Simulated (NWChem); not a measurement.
```csv
,SMILES,formula,geometry optimised at
A,[SiH3][O][Zn][Br],ZnSiH3OBr,PBE0/def2-SVP
B,C=C=CB(F)F,C3H3BF2,PBE-D3(BJ)/def2-SVP
C,[SH][Ca][F],CaHSF,PBE0/def2-SVP
D,C[N+]#[C-]->[CuH],C2H4CuN,PBE0/def2-SVP
```

Q: Rank by dipole moment, lowest first, as NWChem gives it at r2SCAN/def2-SVP. Flexible species stand in one conformer each, which need not be the lowest.

A: A (0.14 D), B (2.16 D), C (4.34 D), D (7.85 D)
